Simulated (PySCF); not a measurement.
**Ts(105+) (tennessine, charge +105): Hartree-Fock from Schrödinger to Dirac-Coulomb-Breit**

Occupied: 1s1/2, 2s1/2, 2p1/2, 2p3/2, 3s1/2. Hartree-Fock calculated with PySCF 2.14 in an even-tempered Gaussian basis (15 s from 25 bohr⁻², ratio 2.7; 14 p from 30 bohr⁻², ratio 2.7), Gaussian nucleus throughout. NR is non-relativistic, sf-X2C the spin-free one-electron X2C Hamiltonian, X2C adds the bare one-electron spin-orbit term, X2C-SNSO screens it by Boettger's factors, DC is four-component Dirac-Coulomb, and the Gaunt and Breit terms are added at first order (total energies over the DC spinors, levels after relaxing the spinors in that mean field). QED terms are absent. Levels marked empty are virtual spinors of this ion; the basis has s and p functions only, so 3d, which can lie below the n = 4 levels, is absent.

| Hamiltonian | E (hartree) | E − E(DC) (hartree) | CPU seconds |
| --- | --- | --- | --- |
| NR | -27677.8350 | 7145.9563 | 0.32 |
| sf-X2C | -34373.4526 | 450.3387 | 0.24 |
| X2C | -34794.2453 | 29.5460 | 0.23 |
| X2C-SNSO | -34775.2421 | 48.5492 | 0.24 |
| DC | -34823.7913 | 0.0000 | 11 |
| DC+Gaunt | -34748.3048 | 75.4865 | 17 |
| DC+Breit | -34754.1282 | 69.6631 | 51 |

| level (eV) | NR | sf-X2C | X2C | X2C-SNSO | DC | DC+Gaunt | DC+Breit |
| --- | --- | --- | --- | --- | --- | --- | --- |
| 1s1/2 | -178073.1 | -229965.3 | -229617.6 | -229633.5 | -230213.5 | -229002.8 | -229072.0 |
| 2s1/2 | -41601.4 | -57510.7 | -57419.5 | -57423.5 | -57545.6 | -57376.4 | -57393.1 |
| 2p1/2 | -40960.6 | -45223.1 | -56844.7 | -56501.5 | -56671.7 | -56388.9 | -56406.6 |
| 2p3/2 | -40960.6 | -45223.1 | -42202.6 | -42248.0 | -42301.4 | -42168.0 | -42188.0 |
| 3s1/2 | -17797.6 | -22813.7 | -22796.3 | -22797.1 | -22826.8 | -22780.6 | -22786.5 |
| 3p1/2 (empty) | -17412.1 | -19180.0 | -22347.9 | -22258.9 | -22304.3 | -22233.1 | -22240.0 |
| 3p3/2 (empty) | -17412.1 | -19180.0 | -18306.1 | -18319.4 | -18332.0 | -18296.8 | -18304.0 |
| 4s1/2 (empty) | -9743.8 | -11766.2 | -11759.4 | -11759.7 | -11770.8 | -11753.8 | -11756.4 |

```tsv
interval (eV)	X2C	X2C-SNSO	DC	DC+Gaunt	DC+Breit
2p3/2 − 2p1/2	14640	14250	14370	14220	14220
3p3/2 − 3p1/2	4042	3940	3972	3936	3936
```

Weight of the small component: 1s1/2 0.231, 2s1/2 0.0586, 2p1/2 0.0595, 2p3/2 0.0438, 3s1/2 0.0229, 3p1/2 0.0228, 3p3/2 0.0185, 4s1/2 0.0115.

The whole ladder took 83 s of wall time on 1 thread of AMD EPYC 7R43 64-Core Processor (shared host), launched as `OMP_NUM_THREADS=1 python relrun3.py TASK.json OUT` (a driver that calls PySCF for each Hamiltonian).
